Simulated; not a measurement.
Ionisation ladder of zirconium, from Zr I to Zr XXII. Each ion is in the ground configuration listed by NIST, and IE = E(next ion) - E(this ion). Calculated with a radial shooting solver on a logarithmic mesh with Libxc functionals: non-relativistic Kohn-Sham, LDA (Slater exchange, Perdew-Wang correlation), spin-unpolarised, spherical densities, point nucleus; relativity is left out, which matters for an element this heavy.

species       configuration  IE, Delta-SCF (eV)  <r> HOMO (bohr)  IE, NIST (eV)       kind  error (eV)
Zr I           [Kr] 4d2 5s2               7.125             2.24          6.634       exp.      +0.491
Zr II          [Kr] 4d2 5s1              12.895             3.46         13.130       exp.      -0.235
Zr III             [Kr] 4d2              23.145             1.98         23.170  semi-emp.      -0.025
Zr IV              [Kr] 4d1              34.825             1.81         34.418       exp.      +0.407
Zr V                   [Kr]              80.792             1.32          80.35  semi-emp.      +0.444
Zr VI     [Ar] 3d10 4s2 4p5              97.516             1.29          96.38  semi-emp.      +1.136
Zr VII    [Ar] 3d10 4s2 4p4              114.88             1.25            112     theory        +2.9
Zr VIII   [Ar] 3d10 4s2 4p3              132.82             1.22          133.7  semi-emp.        -0.9
Zr IX     [Ar] 3d10 4s2 4p2              151.27             1.20            153     theory        -1.7
Zr X      [Ar] 3d10 4s2 4p1              170.15             1.17         172.02  semi-emp.        -1.9
Zr XI         [Ar] 3d10 4s2              213.46             1.09          214.9  semi-emp.        -1.4
Zr XII        [Ar] 3d10 4s1              233.40             1.07         236.25       exp.        -2.8
Zr XIII           [Ar] 3d10              430.08            0.440            426     theory        +4.1
Zr XIV             [Ar] 3d9              478.31            0.430            470     theory        +8.3
Zr XV              [Ar] 3d8              528.23            0.421            520     theory        +8.2
Zr XVI             [Ar] 3d7              579.83            0.412            573     theory        +6.8
Zr XVII            [Ar] 3d6              633.05            0.404            622     theory       +11.1
Zr XVIII           [Ar] 3d5              687.88            0.397            690     theory        -2.1
Zr XIX             [Ar] 3d4              744.28            0.389            745     theory        -0.7
Zr XX              [Ar] 3d3              802.21            0.382            803     theory        -0.8
Zr XXI             [Ar] 3d2              861.65            0.376            863     theory        -1.3
Zr XXII            [Ar] 3d1              922.56            0.369            922     theory        +0.6

Reference values: NIST Atomic Spectra Database (exp. = measured, semi-emp. = semi-empirical, theory = theoretical value adopted there). Errors are taken from the NIST values before rounding. The ionisation energy per charge of the ion left behind rises most, in proportion, at Zr V ([Kr]), from 8.706 to 16.158 eV. Against the entries that are not theoretical the mean signed error is +0.5 % and the largest +7.4 %. Relativity is left out here, which matters for elements this heavy. Spin polarisation and multiplet splitting are left out, so open shells lie too high by an amount that depends on their filling.

Beside tabulated values, note that spin-unpolarised runs miss the spin-polarisation part of the exchange energy of open shells.

Cost: 23 timed runs behind this needed 0.05 to 0.1 s of wall time each (median 0.07 s), on one thread (processor not recorded).
